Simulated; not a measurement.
Problem. Ra4+, 84 electrons, occupied as [Hg] 6p4 (the NIST ground configuration). Calculated with a radial shooting solver on a logarithmic mesh with Libxc functionals: Dirac Kohn-Sham, BLYP, spin-unpolarised, spherical densities, point nucleus; open shells are shared between the two j in proportion to 2j + 1; speed of light set to 171.295 atomic units (1.25 times the physical value, a model run).

Spin-orbit splittings of the eigenvalues, e(l+1/2) - e(l-1/2), with zeta = 2 splitting/(2l+1) and mean radii in bohr:

shell  occ.  splitting (eV)  zeta (eV)  <r> j=l-1/2  <r> j=l+1/2
2p        6            1749       1166      0.05365      0.05957
3p        6           395.5      263.7       0.1569       0.1675
3d       10           92.09      36.84       0.1450       0.1484
4p        6           100.1      66.74       0.3605       0.3821
4d       10           20.94      8.376       0.3812       0.3881
4f       14           5.405      1.544       0.3831       0.3866
5p        6           22.06      14.71       0.8039       0.8526
5d       10               ?          ?       0.9761       0.9948
6p        4           3.819      2.546        1.883        1.996

Estimate the 5d splitting.

Solution. 3.595 eV (zeta = 1.438 eV).

Cost: the calculation behind this took 0.27 s of wall time on one thread (processor not recorded).
